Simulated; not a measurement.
Calculated with an electronic-structure code (gas phase, PBE0-D4/def2-TZVP geometries, no zero-point term in ΔE). CCSD(T)/CBS is the MP2 limit (def2-TZVPP, def2-QZVPP) plus CCSD(T) − MP2 in def2-TZVPP, frozen cores. DFT in def2-TZVPP. B3LYP here is the variant with VWN-RPA as its local correlation; programs differ in this. For Se outer-core shells are correlated without core-valence functions, which leaves a few kJ/mol of doubt a bond. Scalar relativity is left out up to krypton. One conformer a species, not always the lowest.

Consider the substitution at a C–Al bond: `C=[CH][AlH][SiH2]Cl` + `F[Si](F)(F)[SeH]` → `C=C[Se][Si](F)(F)F` + `[AlH2][SiH2]Cl`.

`C=[CH][AlH][SiH2]Cl`:

```xyz
11

C     2.041    0.163   -0.268
C     1.295   -0.681   -0.989
Al   -0.617   -0.833   -0.730
Si   -1.816    0.529    0.939
Cl   -0.581    1.819    2.009
H     1.611    0.806    0.496
H     3.117    0.255   -0.405
H     1.818   -1.285   -1.732
H    -1.491   -1.848   -1.588
H    -2.512   -0.311    1.954
H    -2.865    1.386    0.315
```

`F[Si](F)(F)[SeH]`:

Z-matrix (Å, degrees):
```
Si
F 1 1.573
F 1 1.574 2 108.4
F 1 1.574 2 108.4 3 -114.7
Se 1 2.231 2 107.6 3 122.6
H 5 1.470 1 90.6 2 -179.7
```

`C=C[Se][Si](F)(F)F`:

```xyz
10

C     1.471    0.874   -0.697
C     0.275    0.604   -1.188
Se   -1.363    0.987   -0.245
Si   -1.153   -0.802    1.062
F    -2.425   -0.910    1.985
F     0.115   -0.738    1.998
F    -1.021   -2.144    0.246
H     2.361    0.651   -1.277
H     1.609    1.311    0.285
H     0.132    0.167   -2.169
```

`[AlH2][SiH2]Cl`:

```xyz
7

Al    1.058    0.963    0.151
Si   -0.902   -0.510   -0.018
Cl   -0.053   -2.252   -0.797
H     1.946    0.940    1.465
H     1.484    1.846   -1.095
H    -1.970   -0.095   -0.967
H    -1.563   -0.893    1.259
```

Is it downhill or uphill in electronic energy at CCSD(T)/CBS, and by how much? (Estimate.)

Computed: Uphill: ΔE = +0.56 eV.

What do these levels give: r2SCAN-D4, PBE0-D4, B3LYP-D4, ωB97X-V, ωB97M-V, PBE, PBE0, MP2/def2-TZVPP, CCSD(T)/def2-TZVPP, MP2/def2-QZVPP, HF/CBS(def2), CCSD/CBS(def2)? (An estimate is asked.)

Computed: r2SCAN-D4 0.57, PBE0-D4 0.54, B3LYP-D4 0.54, ωB97X-V 0.54, ωB97M-V 0.57, PBE 0.54, PBE0 0.56, MP2/def2-TZVPP 0.53, CCSD(T)/def2-TZVPP 0.56, MP2/def2-QZVPP 0.54, HF/CBS(def2) 0.60, CCSD/CBS(def2) 0.58 eV.

Largest T1 diagnostic among the species: 0.011.

In def2-TZVPP, CCSD(T) changes the Hartree–Fock value by −0.05 eV (the triples alone add −0.01 eV) and MP2 changes it by −0.07 eV. The D4 term adds −0.05 eV with B3LYP and −0.02 eV with PBE0; it sums over pairs of atoms, weighted by their polarisabilities, and B3LYP, whose exchange is more repulsive, gets the larger term.

Wall-clock times of runs on species here (6 to 11 atoms): PBE0-D4/def2-TZVPP single point (4 runs), 1.9 to 3.9 s each on 2 to 4 threads, plus one NVIDIA H100 GPU for one of the runs; r2SCAN-D4/def2-TZVPP single point (4 runs), 3.3 to 5.5 s each on 2 to 4 threads, plus one NVIDIA H100 GPU for one of the runs; B97M-V/def2-TZVPP single point (2 runs), 5.5 to 8.5 s each on 2 to 4 threads; wB97M-V/def2-TZVPP single point (4 runs), 5.5 to 15 s each on 2 to 4 threads, plus one NVIDIA H100 GPU for one of the runs; CCSD(T)/def2-TZVPP single point (4 runs), 13 s to 2.6 min each on 2 to 4 threads, plus one NVIDIA H100 GPU for one of the runs; PBE0-D4/def2-TZVP vibrational analysis (2 runs), 66 to 69 s each on 2 to 4 threads. They ran on various AMD EPYC and Arm Neoverse processors. The hosts and some GPUs were shared, and the program was a development build.
